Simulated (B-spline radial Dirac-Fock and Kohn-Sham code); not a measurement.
## Binding energies of Sg¹⁰⁵⁺

System: the Sg¹⁰⁵⁺ ion, 1s1 (predicted ground configuration); nuclear rms radius 5.9666 fm (A = 269).

Method: Dirac-Fock (average of configuration) total-energy differences with a finite nucleus, the Breit interaction including its frequency dependence, and self-energy and vacuum-polarisation corrections. Computed with an atomic code on a B-spline grid. No correlation. Energies are counted from the vacuum level.

All terms are in eV, carry their sign (relaxation lowers the binding energy) and add up to the binding energy; ⟨r⟩ is the mean radius of the orbital in the initial state.

| subshell | −ε (Koopmans) | relaxation | Breit | self-energy | vacuum polarisation | binding energy | ⟨r⟩ (bohr) |
| --- | --- | --- | --- | --- | --- | --- | --- |
| 1s | 186275.9 | 0.00 | 0.00 | -652.83 | 206.40 | 185829.5 | 0.011 |

For the deepest level, K (1s), the Breit terms make up 0.000 % of the binding energy, QED -0.240 % and orbital relaxation 0.000 %.

Going to the tabulated ground configuration of the next ion removes an electron from K (1s), computed at 185829.5 eV. NIST lists 185835 ± 11 eV as the ionisation energy of this species (theoretical), +5.49 eV from the computed value, within the stated uncertainty.
